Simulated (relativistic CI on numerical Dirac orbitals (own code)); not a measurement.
**Radial parameters of Es³⁰⁺**

Method of calculation: Dirac-Coulomb-Breit CI, separate exchange-only KLI orbitals for each configuration, model QED (radiative potential, 1s self-energy scaled to tabulated hydrogen-like ionisation energies), unscaled Slater integrals (own radial code, finite nucleus).

Slater integrals F^k, G^k are unscaled and averaged over j, outside the closed core [Kr] 4d10 4f14; ζ comes from projecting the Hamiltonian with its Breit term on Σ l·s of the shell.

- 5s²5p⁶5d: ζ(5d) = 60312 cm⁻¹; <r>(5d) = 0.6507, <r^2>(5d) = 0.4758 (bohr units).
- 5s²5p⁶5f: ζ(5f) = 10115 cm⁻¹; <r>(5f) = 0.6989, <r^2>(5f) = 0.5536 (bohr units).
- 5s²5p⁵5d²: ζ(5p) = 582060, F^2(5d,5d) = 159990, F^4(5d,5d) = 110920, F^2(5p,5d) = 165100, G^1(5p,5d) = 204580, G^3(5p,5d) = 130950, ζ(5d) = 60527 cm⁻¹; <r>(5p) = 0.5977, <r^2>(5p) = 0.4001, <r>(5d) = 0.6503, <r^2>(5d) = 0.4752 (bohr units).

Q: Give the Racah parameters of the d shell in 5s²5p⁵5d².

A: B = F²/49 − 5F⁴/441 = 2008 cm⁻¹ and C = 35F⁴/441 = 8804 cm⁻¹.

Averages of the first 10 configurations, taken without configuration mixing, which lowers the lowest level and can move excited configurations by several eV; other configurations of the list can lie among them:

```csv
Configuration,Parity,States,Average energy above the lowest level (eV)
5s²5p⁶5d,even,10,12.6
5s²5p⁶5f,odd,14,181.3
5s²5p⁵5d²,odd,270,185.8
5s²5p⁶5g,even,18,328.8
5s²5p⁶6s,even,2,205.4
5s5p⁶5d²,even,90,347.8
5s²5p⁵5d5f,even,840,353.0
5s²5p⁶6p,odd,6,274.9
5s²5p⁵5d5g,odd,1080,500.8
5s5p⁶5d5f,odd,280,515.5
```

The calculation behind this took 1.9 s of wall time on one thread of Arm Neoverse V2. The host was shared with other jobs, which can slow a run.
